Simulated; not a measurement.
Polarisability of the bromine ion Br7+, [Ar] 3d10, at imaginary frequency. All-electron calculation, scalar-relativistic Kohn-Sham, LDA (Slater exchange, VWN5 correlation), spin-polarised, spherical densities, finite nucleus; Fermi nuclear charge, rms radius 4.1629 fm. Program: a radial shooting solver on a logarithmic mesh with Libxc functionals. Response by self-consistent Sternheimer equations with the Hartree and adiabatic LDA kernel, the relativistic mass of each level held fixed and spin-orbit coupling left out.

w (hartree),alpha1(iw) (bohr^3),alpha2(iw) (bohr^5)
0.00266,0.2833,0.2254
0.0143,0.2833,0.2254
0.0360,0.2833,0.2254
0.0697,0.2833,0.2254
0.118,0.2832,0.2252
0.186,0.2829,0.2249
0.280,0.2824,0.2242
0.413,0.2814,0.2229
0.605,0.2792,0.2201
0.892,0.2746,0.2144
1.35,0.2647,0.2030
2.12,0.2433,0.1814
3.59,0.1998,0.1450
6.94,0.1254,0.09149
17.5,0.04127,0.03064

Static values: alpha1 = 0.2833 bohr^3 (0.04199 angstrom^3; uncoupled 0.3307), alpha2 = 0.2254 bohr^5, alpha3 = 0.2651 bohr^7. C6 = 0.3699, C8 = 1.385, triple-dipole C9 = 0.07393 atomic units. One-pole (London) frequency 4 C6 / (3 alpha1^2) = 6.144 hartree, against 6.477 for minus the highest occupied eigenvalue.

Timing: the run behind this took 0.52 s of wall time on one thread (processor not recorded).
